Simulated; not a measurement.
Co25+, configuration 1s1.5 2s0.5 (fractional occupations, a model configuration).

Method: non-relativistic Kohn-Sham, MS2 meta-GGA, spin-polarised, spherical densities, point nucleus; open shells are filled with parallel spins first; meta-GGA in the generalised Kohn-Sham scheme; computed with a radial shooting solver on a logarithmic mesh with Libxc functionals.

Energy parts (hartree):
total: -581.70387
kinetic: 581.67100
electron-nucleus: -1173.90266
Hartree: 23.44544
exchange-correlation: -12.91765

Orbitals (lengths in bohr, moments of r in powers of bohr; <r^-3> diverges for s and p1/2; r(max) is where P^2 peaks):
orbital  occ.  eigenvalue (hartree)   r(max)       <r^4>  <r^-3>
1s up       1             -347.7745  0.03720  0.00004415       -
1s down   0.5             -345.4825  0.03728  0.00004462       -
2s up     0.5             -83.46740   0.1990    0.006118       -

The highest occupied level is 2s up at -2271.3 eV. The density falls to 0.001 e/bohr^3 at r = 0.64 bohr. Spin moment in Bohr magnetons: 1. The electron density at the nucleus is 9635 e/bohr^3. Summed over all electrons, <r^2> = 0.03686 bohr^2, which gives a Langevin (diamagnetic) susceptibility term of -0.0292 x 10^-6 cm^3/mol. The spin density at the nucleus is 3476 e/bohr^3 (1s 3112, 2s 364), a Fermi contact field of 1.82e+05 T. Virial ratio -V/T = 2.00006.

Run on one thread of a shared host, so times are rough (Intel(R) Xeon(R) Platinum 8259CL CPU @ 2.50GHz): 0.06 s of CPU time, 0.06 s wall, 10 iterations on 2476 mesh points.
